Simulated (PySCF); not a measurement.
How methods differ on the ionisation energy of Pu⁷⁰⁺

Pu⁷⁰⁺ [Ar] 3d6 (5D) → Pu⁷¹⁺ [Ar] 3d5 (6S), as a difference of total energies. Computed with PySCF 2.14 in an even-tempered Gaussian basis (17 s from 23 bohr⁻², ratio 2.5; 13 p from 30 bohr⁻², ratio 2.5; 7 d from 30 bohr⁻², ratio 2.5; 4 f from 110 bohr⁻², ratio 2.7; 3 g from 170 bohr⁻², ratio 2.7), with scalar relativity by spin-free X2C-1e. Correlated levels: outer shells: [Ne] frozen; virtual orbitals above 40 to 60 times the deepest correlated orbital energy dropped. The calculations carry no spin-orbit coupling.

```tsv
method	ionisation energy (eV)
UHF	8608.0
LDA	8608.9
PBE	8611.3
PBE0	8611.0
r2SCAN	8611.9
BP86	8612.7
B3LYP	8611.7
MP2 (outer shells)	8609.3
SCS-MP2 (outer shells)	8609.5
```

Spin-orbit coupling is strong in these open shells (close to jj coupling). The scalar numbers leave it out and a first-order estimate fails, so it can dominate the gap to the real levels.

Breit and QED terms and the two-electron picture change are absent.

For comparison: 8540 ± 60 eV (theoretical estimate listed by NIST; NIST Atomic Spectra Database, ionization energies).
